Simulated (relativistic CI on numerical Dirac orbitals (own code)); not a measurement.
Computed by Dirac-Coulomb-Breit CI, orbitals from a KLI potential per configuration, model QED, unscaled Slater integrals (own radial code, finite nucleus).

The strongest absorption lines from the ground level of an ion, among the configurations computed and to levels below about 1970 eV (vacuum wavelength in Å, gf): 10.496 (0.0011), 10.614 (0.0052), 14.464 (0.79), 14.490 (1.4), 14.812 (0.013), 15.031 (0.58), 15.622 (0.18), 15.794 (0.0019).

Q: Which ion is it?
A. Ac66+
B. Md78+
C. Bh84+
D. Md80+

A: B. Md78+ has 23 electrons and the ground level 3s²3p⁶3d⁵ ²D5/2; the strongest line goes to 3s²3p⁵3d⁶ ²D°5/2. The pattern of lines fixes the number of electrons, and along that sequence the line energies rise steadily with the charge (about as its square where n changes within one kind of shell, about linearly where n is kept but much faster in heavy ions where fine structure, which grows about as Z⁴, sets the gap, and irregularly where shells cross), which fixes Z. Configurations outside the model, such as inner-shell arrays, can give stronger lines. At this charge energies of transitions that change n are usually good to better than 1 %, and those within a shell (Δn = 0) to a few per cent.

LS names give the leading component of a level, which can be under half, so a name can repeat, a term be missing and a line seem to break the LS rules.

Timing: the calculation behind this took 2.3 s of wall time on one thread (processor not recorded).
